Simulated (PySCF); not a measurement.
Compound: C6H7OSi (doublet state).
Geometry (GFN2-xTB, Å), atoms numbered from 1 in this order:
```xyz
15
C6H7OSi angstrom
O     -3.107    0.055    0.121
C     -1.743    0.030    0.059
C     -1.057    1.243    0.058
C      0.316    1.257   -0.011
C      1.062    0.069   -0.074
Si     2.896    0.102   -0.232
C      0.350   -1.139   -0.072
C     -1.026   -1.161   -0.004
H     -3.446   -0.848    0.109
H     -1.626    2.158    0.111
H      0.834    2.206   -0.012
H      3.628   -1.131   -0.016
H      3.583    1.347    0.056
H      0.891   -2.074   -0.118
H     -1.557   -2.105    0.002
```

The hyperfine couplings belong to this conformer and change with its torsions.

The species is `Oc1ccc([SiH2])cc1` [radical].

Method used: UKS B3LYP, pcH-1 on C H O Si, non-relativistic, mean-field spin-orbit, GIAO (PySCF 2.14.0). The structure is a single GFN2-xTB conformer in the gas phase; no vibrational or solvent corrections. The geometry wasn't refined by DFT: couplings that depend on bond lengths, twists or pyramidal angles can differ widely from those at the functional's own minimum, by a factor of two or more for some ions and for spin on atoms past the first row. Stability of the SCF solution: not tested.

Problem. Break the g tensor into its mass correction, gauge correction and orbital-Zeeman/spin–orbit terms.

Solution. 
| Δg (ppm) | 1 | 2 | 3 |
| --- | --- | --- | --- |
| relativistic mass correction | -134 | -134 | -134 |
| gauge correction | 10 | 40 | 39 |
| orbital Zeeman/spin–orbit | -44 | 1623 | 2438 |
| total | -168 | 1529 | 2343 |

So g = 2.00215, 2.00385, 2.00466 and g_iso = 2.00355; the tensor is rhombic: the two nearest values differ by 32 % of g3 − g1. Axes: g3 points within 5° of the C5–Si6 bond.

Problem. How much does each term add to the isotropic shift?

Solution. The orbital-Zeeman/spin–orbit term 1339, the mass correction -134 and the gauge correction 30 ppm, for a total of 1234 ppm. The orbital-Zeeman/spin–orbit term is the largest in size. The mass correction is the same along every axis, so the anisotropy comes from the other two: their spans along these axes are 30 (gauge) and 2481 ppm (orbital Zeeman/spin–orbit).

Problem. What are the electron Larmor frequencies g μB B/h along the three axes at 350 mT?

Solution. 9.8079, 9.8162, 9.8202 GHz for g1, g2 and g3, a range of 12.3 MHz.

Problem. In a frozen sample, at which fields do the three g values resonate at 9.5, 34, 94 and 263 GHz (hyperfine left aside), and which band first spreads them over more than twice a line width of 1.0 mT?

Solution. 
```tsv
band	GHz	B(g3) mT	B(g2) mT	B(g1) mT	spread mT
X	9.5	338.59	338.73	339.01	0.42
Q	34.0	1211.79	1212.28	1213.31	1.52
W	94.0	3350.23	3351.60	3354.44	4.20
J	263.0	9373.53	9377.34	9385.28	11.76
```

The spread grows in proportion to the frequency. W band is the first where it exceeds 2.0 mT.

Largest spin populations (Mulliken): Si6 (+0.96), C2 (+0.10), C7 (+0.10) and C5 (-0.09). No atom but Si6 exceeds +0.15. The angles at Si6 add up to 353.8°, so it is slightly pyramidal.

The HOMO–LUMO gaps are 4.05 eV among the α and 4.49 eV among the β orbitals.

The PySCF run behind this (15 atoms in its input) took 84 s (wall time) on one thread of Arm Neoverse V1, with a peak memory of 0.96 GiB. The host was shared, so the time is rough.
